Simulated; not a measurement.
Reactions of CH5BO2Se, SMILES `C[Se]B(O)O`.

Calculated with an electronic-structure code (gas phase, PBE0-D4/def2-TZVP geometries, no zero-point term in ΔE). CCSD(T)/CBS is the MP2 limit (def2-TZVPP, def2-QZVPP) plus CCSD(T) − MP2 in def2-TZVPP, frozen cores. This one scheme is used for every species, atoms too. DFT in def2-TZVPP. No spin–orbit coupling; open shells (•) take unrestricted orbitals. Spin–orbit coupling would lower the free atoms: a little for B, C, O; clearly for Se. Elements past krypton have def2 core potentials. Bonds to Se, Te are less sure, by a few kJ/mol each and by 10 to 20 or more in all where they break to atoms, as the def2 sets lack core-valence functions. Scalar relativity is left out up to krypton. Each species was taken in one conformer, which may not be the lowest.

```
                                                            reaction  PBE-D4 (kcal/mol)
              `C[Se]B(O)O` + `CO[SiH2]F` → `CO[SiH](F)[Se]C` + `OBO`               -3.5
                       `C[Se]B(O)O` + H₂Te → `OB(O)[TeH]` + `C[SeH]`                4.9
                               `C[Se]B(O)O` + PH₃ → `C[Se]P` + `OBO`                6.6
                    `C[Se]B(O)O` + propane → `CC(C)B(O)O` + `C[SeH]`               14.4
                          `C[Se]B(O)O` → B• + C• + 5 H• + 2 O• + Se•              964.2
                   `C[Se]B(O)O` + `C[SiH3]` → `C[SiH2][Se]C` + `OBO`               -2.9
         `C[Se]B(O)O` + trifluoromethane → `OB(O)[Se]C(F)(F)F` + CH₄               -0.4
            `C[Se]B(O)O` + `[SiH3][SeH]` → `C[Se][Se][SiH3]` + `OBO`                6.0
                            `C[Se]B(O)O` + H₂O → `OB(O)O` + `C[SeH]`              -14.9
`C[Se]B(O)O` + `O[Si](Cl)(Cl)Cl` → `OB(O)O[Si](Cl)(Cl)Cl` + `C[SeH]`              -14.2
```

Q: Give the CCSD(T)/CBS values in the same order. (An estimate is asked.)

A: The calculation gave: -2.8, 5.4, 7.7, 14.2, 944.1, -3.0, 2.5, 7.9, -15.4, -16.1 kcal/mol.

Largest T1 diagnostic: 0.014, for B•.

Wall times of runs on species here (3 to 15 atoms): PBE0-D4/def2-TZVPP single point (22 runs), 0.2 to 6.5 s each on 2 to 4 threads, plus one NVIDIA H100 GPU for 4 of the runs; CCSD(T)/def2-QZVPP single point (7 runs), 1.4 to 44 s each on 2 to 4 threads, plus one NVIDIA H100 GPU for 2 of the runs; MP2/def2-QZVPP single point (14 runs), 3.5 to 27 s each on 2 to 4 threads, plus one NVIDIA H100 GPU for 5 of the runs; PBE0-D4/def2-TZVP vibrational analysis (15 runs), 0.8 s to 3 min each on 2 to 4 threads. They ran on various AMD EPYC and Arm Neoverse processors (where recorded). Some hosts and some GPUs were shared, and the program was a development build.
